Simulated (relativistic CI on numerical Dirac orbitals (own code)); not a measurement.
**Radial parameters of Ts CXI**

Method of calculation: Dirac-Coulomb-Breit CI, separate exchange-only KLI orbitals for each configuration, a model potential for QED, unscaled Slater integrals (own radial code, finite nucleus).

Slater integrals F^k, G^k are unscaled and averaged over j, outside the closed core 1s2; ζ comes from projecting the Hamiltonian with its Breit term on Σ l·s of the shell.

- 2s2 2p3: F^2(2p,2p) = 2.3842e+06, ζ(2p) = 7.8193e+07 cm⁻¹; <r>(2p) = 0.03639, <r^2>(2p) = 0.001692 (bohr units).
- 2s 2p4: F^2(2p,2p) = 2.3837e+06, G^1(2s,2p) = 2.8224e+06, ζ(2p) = 7.8241e+07 cm⁻¹; <r>(2s) = 0.03605, <r^2>(2s) = 0.001614, <r>(2p) = 0.0364, <r^2>(2p) = 0.001693 (bohr units).
- 2p5: ζ(2p) = 7.829e+07 cm⁻¹; <r>(2p) = 0.03642, <r^2>(2p) = 0.001695 (bohr units).

Averages of the first 10 configurations, taken without configuration mixing, which lowers the lowest level and can move excited configurations by several eV; other configurations of the list can lie among them:

```tsv
Configuration	Parity	States	Average energy above the lowest level (eV)
2s2 2p3	odd	20	14465.5
2s 2p4	even	30	24739.6
2p5	odd	6	35140.8
2s2 2p2 3s	even	30	39599.5
2s2 2p2 3p	odd	90	42609.8
2s2 2p2 3d	even	150	44662.0
2p4 3s	even	30	60219.1
2s 2p3 3s	odd	80	49845.5
2p4 3p	odd	90	63195.4
2s2 2p2 4s	even	30	51048.8
```

Time and hardware: the run behind this took 0.49 s of wall time on one thread (processor not recorded).
